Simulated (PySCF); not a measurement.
Compound: C4H12O2Si2.
Z-matrix (Å and degrees, PBE0-D3(BJ)/def2-SVP geometry), rows numbered from 1:
```
Si
O   1  1.6656
C   2  1.4135  1  124.55
C   3  1.5332  2  107.78  1   152.13
O   4  1.3992  3  112.63  2  -177.90
C   5  1.4052  4  115.18  3   -75.42
C   6  1.5296  5  113.21  4    72.71
Si  7  1.8892  6  109.77  5   -54.74
H   1  1.4971  2  110.30  3   -53.54
H   1  1.4870  2  106.47  3  -173.55
H   1  1.4966  2  111.28  3    66.71
H   3  1.1099  2  111.30  1    35.53
H   4  1.1015  3  108.94  2   -58.63
H   4  1.1100  3  109.01  2    58.00
H   6  1.1010  5  105.88  4  -166.04
H   6  1.1099  5  109.91  4   -50.71
H   7  1.1024  6  110.42  5  -177.98
H   7  1.1032  6  109.26  5    64.59
H   8  1.4953  3  113.06  2    76.27
H   8  1.4963  3  108.18  2   -44.62
```

The calculation used TDDFT CAM-B3LYP/def2-SVPD, vertical, gas phase, core orbitals frozen in the response in PySCF 2.14.0, density-fitted response routines.

Kohn–Sham orbitals with the atoms that hold most of them (Löwdin shares over 4%, at most four atoms; ? is withheld):

| orbital | ε (eV) | atoms |
| --- | --- | --- |
| LUMO+2 | 1.39 | Si1 44%, H9 10%, H10 10%, H11 9% |
| LUMO+1 | 1.17 | Si8 21%, Si1 13%, C7 8%, H19 7% |
| LUMO | 0.94 | Si1 27%, O2 9%, H11 9%, Si8 9% |
| HOMO | ? | ? |
| HOMO-1 | -9.26 | ? |
| HOMO-2 | -10.09 | O5 20%, C7 18%, C6 15%, Si8 12% |
| HOMO-3 | -10.41 | O2 34%, Si1 12%, H9 8%, C3 7% |

Q: Give the leading atoms of the HOMO-1.

A: O5 (bonded to 2 C) 32%; O2 (bonded to C and Si) 12%; C3 (bonded to C, O, Si and H) 11%; C7 (bonded to C, Si and 2 H) 10%. By element: oxygen 44%, carbon 20% or more.

Q: Give the leading atoms of the HOMO.

A: O2 (bonded to C and Si) 24%; C3 (bonded to C, O, Si and H) 18%; O5 (bonded to 2 C) 17%; Si8 (bonded to 2 C and 2 H) 10%. By element: oxygen 41%, carbon 18% or more, silicon 10% or more.

Q: What is the HOMO energy, and the HOMO–LUMO gap?

A: ε(HOMO) = -8.59 eV; the gap is 9.53 eV (0.3504 hartree).

Q: The HOMO–LUMO gap is 9.53 eV. Where does the response calculation put the lowest singlet, and from which orbitals?

A: S1 is at 6.40 eV (f = 0.0018), 3.13 eV below the gap, made of HOMO→LUMO (83%). Without the coupling terms of the response equations the lowest excitation would equal the gap.

Q: One configuration dominates each of S1 and S2. Which, and how do the shares of the two leading atoms of either orbital change from the occupied to the empty one?

A: 
- S1 (6.40 eV, f 0.0018), HOMO→LUMO (83%): O2 24% → 9%, C3 18% → at most 9%, Si1 at most 10% → 27%
- S2 (7.01 eV, f 0.0066), HOMO→LUMO+1 (78%): O2 24% → at most 7%, C3 18% → at most 7%, Si8 10% → 21%, Si1 at most 10% → 13%

One conformer stands for the species.

The TDDFT CAM-B3LYP/def2-SVPD run behind this (20 atoms in its input) took 9.9 min of wall time on one thread of Arm Neoverse N1, with a peak memory of 1.4 GiB. The host was shared with other jobs.
